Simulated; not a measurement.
`C[SiH](Cl)I` + `[O]=[W]([OH])([F])=[S]` → `C[O][W](=[O])([F])=[S]` + `Cl[SiH2]I`  (substitution at a C–Si bond)

Program: an electronic-structure code. Geometries: PBE0-D4/def2-TZVP. ΔE: electronic, gas phase. CBS: MP2 limit from def2 TZ/QZ plus the TZ coupled-cluster correction, frozen cores. DFT in def2-TZVPP. B3LYP here is the variant with VWN-RPA as its local correlation; programs differ in this. HSE06 is defined as in plane-wave codes. Elements past krypton have def2 core potentials. For I, W outer-core shells are correlated without core-valence functions, which leaves a few kJ/mol of doubt a bond. Each species was taken in one conformer, which may not be the lowest.

`C[SiH](Cl)I`:

Z-matrix (Å, degrees):
```
C
Si 1 1.851
H 1 1.092 2 110.0
H 1 1.093 2 109.8 3 119.9
H 1 1.091 2 110.5 3 -120.0
Cl 2 2.051 1 109.7 3 -179.2
I 2 2.439 1 110.0 3 60.5
H 2 1.479 1 113.2 3 -59.4
```

`[O]=[W]([OH])([F])=[S]`:

Cartesian coordinates in Å:
```
O -1.548 -1.214 0.025
W -0.257 -0.159 0.316
O 0.916 -0.287 -1.128
F 0.572 -0.623 1.907
S -1.013 1.826 0.454
H 1.329 0.458 -1.574
```

`C[O][W](=[O])([F])=[S]`:

Z-matrix (Å, degrees):
```
C
W 1 3.088
O 1 1.410 2 20.6
H 1 1.091 2 122.6 3 50.3
H 1 1.092 2 112.7 3 -83.9
H 1 1.092 2 90.3 3 164.3
F 2 1.857 1 119.9 3 -59.7
O 2 1.697 1 113.8 3 73.4
S 2 2.131 1 92.5 3 -175.1
```

`Cl[SiH2]I`:

Cartesian coordinates in Å:
```
Cl -0.500 -0.965 -1.682
Si -0.051 -0.130 0.128
I 0.902 2.084 -0.155
H 0.947 -0.985 0.802
H -1.299 -0.005 0.907
```

Is it downhill or uphill in electronic energy at CCSD(T)/CBS, and by how much? (An estimate is asked.)

The calculation gave: Uphill: ΔE = +1.01 eV.

What do these levels give: BLYP-D4, r2SCAN-D4, B97M-V, B3LYP-D4, r2SCAN0-D4, HSE06-D4, revPBE, r2SCANh, r2SCAN0, CAM-B3LYP, LC-ωPBE, HF/def2-TZVPP? (Best estimate.)

The calculation gave: BLYP-D4 0.90, r2SCAN-D4 1.01, B97M-V 1.01, B3LYP-D4 0.92, r2SCAN0-D4 1.03, HSE06-D4 1.00, revPBE 0.95, r2SCANh 1.02, r2SCAN0 1.02, CAM-B3LYP 0.91, LC-ωPBE 1.01, HF/def2-TZVPP 0.82 eV.

Largest T1 diagnostic among the species: 0.023, so the coupled-cluster value is less sure than usual.

In def2-TZVPP, CCSD(T) changes the Hartree–Fock value by +0.13 eV (the triples alone add +0.00 eV) and MP2 changes it by +0.19 eV. Leaving LDA and LC-ωPBE aside and taking each functional with its dispersion term where it has one, the values spread over 0.13 eV, from BLYP-D4 to r2SCAN0-D4.

Wall times of runs on species here (5 to 9 atoms): HSE06-D4/def2-TZVPP single point, 1.6 s on 2 threads; PBE0-D4/def2-TZVPP single point (4 runs), 1.4 to 5.5 s each on 2 to 4 threads; B3LYP-D4/def2-TZVPP single point (4 runs), 2.1 to 7.5 s each on 2 to 4 threads; r2SCAN0-D4/def2-TZVPP single point (4 runs), 2.4 to 9.5 s each on 2 to 4 threads; PBE0-D4/def2-TZVP relaxation (4 runs), 9.5 s to 3.2 min each on 2 to 4 threads; CCSD(T)/def2-TZVPP single point (4 runs), 8.5 s to 11 min each on 2 to 4 threads. They ran on Arm Neoverse V1 or Arm Neoverse V2 (where recorded). Some hosts were shared with other jobs. The program was a development build.
